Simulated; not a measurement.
The gradient vanishes at this geometry of [GaCl2]+.

```xyz
3

Ga     0.0022    -1.1268    -0.2934
Cl     1.0229     0.8126    -0.8025
Cl    -1.0251     0.3142     1.0960
```
Charge +1, spin multiplicity 3.

**Question.** A frequency calculation with PBE/def2-TZVP, unrestricted as run follows. What does it show?

**Answer.** Minimum. Harmonic wavenumbers (cm⁻¹): 143, 282, 347. At this level the state lies 239.4 kJ/mol above the end found at multiplicity 1. At this point <S²> = 2.00.
